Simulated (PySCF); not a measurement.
A homologous series of growing length: silicon-germanium chain methyl/methyl. Gas-phase values, no solvent. One relaxed conformer stands for each flexible species; it need not be the lowest. Strings in code marks are SMILES.

Computed with ωB97X-D3(BJ)/def2-TZVP // B3LYP-D3(BJ)/def2-SVP (PySCF 2.14.0). All candidates: neutral, multiplicity 1. Delta-SCF ions had no search for a lower state. Excitations are Tamm–Dancoff values on a coarser integration grid. The basis has no diffuse functions, so Rydberg states are missing or too high.

- T1 excitation (TDA): 5.73 eV
- vertical ionisation energy (Delta-SCF): 9.06 eV
- HOMO: -9.41 eV

Problem. Name which member has these values.
(A) `C[SiH2][GeH2][SiH2][GeH2][CH3]`
(B) `C[SiH2][GeH2][SiH2][GeH2][SiH2][GeH2][CH3]`
(C) `C[SiH2][GeH2][SiH2][GeH2][SiH2][GeH2][SiH2][GeH2][CH3]`
(D) `C[SiH2][GeH2][CH3]` (C–Si–Ge–C torsion 179°)

Solution. A, `C[SiH2][GeH2][SiH2][GeH2][CH3]`. The others give `C[SiH2][GeH2][CH3]` (C–Si–Ge–C torsion 179°): 6.34 eV, 9.74 eV, -9.94 eV; `C[SiH2][GeH2][SiH2][GeH2][SiH2][GeH2][SiH2][GeH2][CH3]`: 5.05 eV, 8.55 eV, -8.93 eV; `C[SiH2][GeH2][SiH2][GeH2][SiH2][GeH2][CH3]`: 5.27 eV, 8.72 eV, -9.10 eV
